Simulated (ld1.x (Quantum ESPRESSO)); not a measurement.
Fr (Z = 87) ultrasoft: all-electron and pseudo phase curves

ld1.x (Quantum ESPRESSO) 7.5 input, shortened:

```
&input
   title='Fr', zed=87., rel=1, dft='REVPBE', iswitch=3,
   config='[Rn] 6d-2 7s1 7p0'
 /
 &inputp
   pseudotype=3, tm=.true., lloc=-2, rcloc=3.20,
   nlcc=.false.
 /
6
6S  1  0   2.00   0.00  2.25  2.30  0.0
7S  2  0   1.00   0.00  2.25  2.30  0.0
6P  2  1   6.00   0.00  2.95  3.50  0.0
7P  3  1   0.00   0.00  2.95  3.50  0.0
6D  3  2  -2.00  -0.15  2.15  2.55  0.0
6D  3  2  -2.00   1.35  2.15  2.55  0.0
 &test
   configts(1)='6s2 6p6 7s1 7p0'
 /
```

The phase is arctan(r·u′/u) with u = r·R(r), unwrapped; energies in Ry, scanned from -4 to 5 Ry. A pole is an energy at which the radial function vanishes at the test radius. The pseudo phase is shifted by a multiple of π to meet the all-electron one at the reference energy, and phase errors are pseudo minus all-electron; the curves can meet again beyond the range given. Levels narrower than the energy grid can be missing from the lists of poles.

| channel | radius (bohr) | reference energy (Ry) | poles, all-electron | poles, pseudo | unbroken range about the reference energy with phases within 0.05 rad | phase error 1 Ry above the reference energy (rad) |
| --- | --- | --- | --- | --- | --- | --- |
| s | 3.82 | -0.15 | -2.06, 1.53 | -2.10, -0.62, 2.35 | not even at the reference energy | +0.238 |
| p | 3.82 | -0.04 | -0.75, 2.65 | -0.79, -0.08 | not even at the reference energy | +1.656 |
| d | 3.82 | -0.15 | 0.80, 4.48 | 0.76, 4.65 | not even at the reference energy | -0.013 |

A Bessel basis up to 400 Ry misses an occupied level by 0.38 Ry, so cutoffs and ghosts were not judged. Its overlap operator is not positive definite in a basis up to 400 Ry (lowest eigenvalue d -0.87), so the file is unfit for use: the generalised eigenproblem breaks down once the basis is large enough, and its test numbers describe a broken file. The potential misses its own reference levels by up to 0.6 eV.

Phases in the d channel:

```json
{"E (Ry)": "-4.00", "all-electron": "1.439", "pseudo": "1.438"}
{"E (Ry)": "-3.76", "all-electron": "1.434", "pseudo": "1.434"}
{"E (Ry)": "-3.52", "all-electron": "1.430", "pseudo": "1.429"}
{"E (Ry)": "-3.28", "all-electron": "1.424", "pseudo": "1.424"}
{"E (Ry)": "-3.04", "all-electron": "1.419", "pseudo": "1.418"}
{"E (Ry)": "-2.80", "all-electron": "1.412", "pseudo": "1.411"}
{"E (Ry)": "-2.56", "all-electron": "1.404", "pseudo": "1.403"}
{"E (Ry)": "-2.32", "all-electron": "1.395", "pseudo": "1.394"}
{"E (Ry)": "-2.08", "all-electron": "1.385", "pseudo": "1.383"}
{"E (Ry)": "-1.84", "all-electron": "1.372", "pseudo": "1.370"}
{"E (Ry)": "-1.60", "all-electron": "1.356", "pseudo": "1.354"}
{"E (Ry)": "-1.36", "all-electron": "1.336", "pseudo": "1.333"}
{"E (Ry)": "-1.12", "all-electron": "1.309", "pseudo": "1.305"}
{"E (Ry)": "-0.88", "all-electron": "1.269", "pseudo": "1.263"}
{"E (Ry)": "-0.64", "all-electron": "1.206", "pseudo": "1.196"}
{"E (Ry)": "-0.40", "all-electron": "1.085", "pseudo": "1.061"}
{"E (Ry)": "-0.16", "all-electron": "0.762", "pseudo": "0.674"}
{"E (Ry)": "0.08", "all-electron": "-0.386", "pseudo": "-0.589"}
{"E (Ry)": "0.32", "all-electron": "-1.227", "pseudo": "-1.282"}
{"E (Ry)": "0.56", "all-electron": "-1.463", "pseudo": "-1.486"}
{"E (Ry)": "0.80", "all-electron": "-1.571", "pseudo": "-1.585"}
{"E (Ry)": "1.04", "all-electron": "-1.643", "pseudo": "-1.655"}
{"E (Ry)": "1.28", "all-electron": "-1.706", "pseudo": "-1.717"}
{"E (Ry)": "1.52", "all-electron": "-1.775", "pseudo": "-1.788"}
{"E (Ry)": "1.76", "all-electron": "-1.873", "pseudo": "-1.891"}
{"E (Ry)": "2.00", "all-electron": "-2.051", "pseudo": "-2.086"}
{"E (Ry)": "2.24", "all-electron": "-2.515", "pseudo": "-2.599"}
{"E (Ry)": "2.48", "all-electron": "-3.599", "pseudo": "-3.670"}
{"E (Ry)": "2.72", "all-electron": "-4.210", "pseudo": "-4.223"}
{"E (Ry)": "2.96", "all-electron": "-4.424", "pseudo": "-4.425"}
{"E (Ry)": "3.20", "all-electron": "-4.526", "pseudo": "-4.523"}
{"E (Ry)": "3.44", "all-electron": "-4.587", "pseudo": "-4.582"}
{"E (Ry)": "3.68", "all-electron": "-4.628", "pseudo": "-4.622"}
{"E (Ry)": "3.92", "all-electron": "-4.659", "pseudo": "-4.652"}
{"E (Ry)": "4.16", "all-electron": "-4.684", "pseudo": "-4.675"}
{"E (Ry)": "4.40", "all-electron": "-4.705", "pseudo": "-4.695"}
{"E (Ry)": "4.64", "all-electron": "-4.725", "pseudo": "-4.710"}
{"E (Ry)": "4.88", "all-electron": "-4.744", "pseudo": "-4.729"}
```

Timing: the run behind this needed 1.9 s (wall time) on one thread (processor not recorded).
